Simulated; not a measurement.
Reactions of `BNC=C`.

Program: an electronic-structure code. Geometries: PBE0-D4/def2-TZVP. ΔE: electronic, gas phase. CCSD(T)/CBS is the MP2 limit (def2-TZVPP, def2-QZVPP) plus CCSD(T) − MP2 in def2-TZVPP, frozen cores. This one scheme is used for every species, atoms too. DFT in def2-TZVPP. No spin–orbit coupling; open shells (•) take unrestricted orbitals. Spin–orbit coupling would lower the free atoms: a little for B, C. Each species was taken in one conformer, which may not be the lowest.

```json
{"reaction": "`BNC=C` → `BC(C)=N`", "HF/CBS(def2) (kJ/mol)": "145", "ωB97M-V (kJ/mol)": "146", "CCSD(T)/CBS(def2) (kJ/mol)": "144"}
{"reaction": "`BNC=C` → `B1CCN1`", "HF/CBS(def2) (kJ/mol)": "28", "ωB97M-V (kJ/mol)": "2", "CCSD(T)/CBS(def2) (kJ/mol)": "6"}
{"reaction": "`BNC=C` + `O[Si](Cl)(Cl)Cl` → `C=CO[Si](Cl)(Cl)Cl` + `BN`", "HF/CBS(def2) (kJ/mol)": "33", "ωB97M-V (kJ/mol)": "27", "CCSD(T)/CBS(def2) (kJ/mol)": "31"}
{"reaction": "`BNC=C` + `BNCO` → `BNCOC=C` + `BN`", "HF/CBS(def2) (kJ/mol)": "16", "ωB97M-V (kJ/mol)": "12", "CCSD(T)/CBS(def2) (kJ/mol)": "16"}
{"reaction": "`BNC=C` → B• + 2 C• + 6 H• + N•", "HF/CBS(def2) (kJ/mol)": "2936", "ωB97M-V (kJ/mol)": "3967", "CCSD(T)/CBS(def2) (kJ/mol)": "3934"}
```

Largest T1 diagnostic: 0.015, for `BC(C)=N`.

Wall-clock times of runs on species here: PBE0-D4/def2-TZVP vibrational analysis (6 runs), 9 s to 2.7 min each. They ran on 2 to 4 threads of various AMD EPYC and Arm Neoverse processors (where recorded). Some shared hosts; development build.
